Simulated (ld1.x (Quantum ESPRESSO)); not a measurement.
## Building the ultrasoft potential for Rn (PBE, scalar-relativistic).

ld1.x (Quantum ESPRESSO) 7.5 input, shortened:

```
&input
   title='Rn', zed=86., rel=1, dft='PBE', iswitch=3,
   config='[Rn] 5f-2'
 /
 &inputp
   pseudotype=3, tm=.true., lloc=-1, rcloc=1.45,
   nlcc=.false.,
   which_augfun='PSQ', rmatch_augfun_nc=.true.
 /
8
6S  1  0   2.00   0.00  1.30  1.65  0.0
6S  1  0   0.00  -1.25  1.30  1.65  0.0
6P  2  1   6.00   0.00  1.45  1.75  0.0
6P  2  1   0.00   2.05  1.45  1.75  0.0
5D  3  2  10.00   0.00  1.95  2.05  0.0
5D  3  2   0.00  -2.95  1.95  2.05  0.0
5F  4  3  -2.00   0.05  1.40  1.60  0.0
5F  4  3  -2.00   1.90  1.40  1.60  0.0
 &test
   configts(1)='5d10 6s2 6p6'
 /
```

Poles of the logarithmic derivatives, all-electron (AE) and pseudo (PS). s: poles at 0.0 (AE) and 0.0 (PS) Ry. p: poles at 2.4 (AE) and 2.4 (PS) Ry. d: poles at -3.3 (AE) and -3.3, -2.6 (PS) Ry. f: poles at 2.6 (AE) and 2.6 (PS) Ry. Test radius 2.26 bohr.

* Ghost test: ghost states, extra bound levels that the all-electron valence spectrum of the same l lacks: s at -167.7 eV, p at -70.5 eV (d not tested); a true bound ghost makes a file unfit for plane-wave use (spherical-Bessel basis up to 400 Ry, 20 bohr box)
* Configuration tests: test run stopped at test 6 of 7 (negative rho)
* Lowest eigenvalue of the overlap operator: -1.35 (d channel); it is negative, so in a basis up to 400 Ry S is not positive definite and the file is unfit for use
* Density cutoff estimated by the generator: 283 Ry

Note: ghost states, extra bound levels that the all-electron valence spectrum of the same l lacks: s at -167.7 eV, p at -70.5 eV (d not tested). A true bound ghost makes a file unfit for plane-wave use. Its overlap operator is not positive definite in a basis up to 400 Ry (lowest eigenvalue d -1.35), so the file is unfit for use: the generalised eigenproblem breaks down once the basis is large enough, and its test numbers describe a broken file.

Time and hardware: the calculation behind this took 2.1 s of wall time on one thread (processor not recorded).
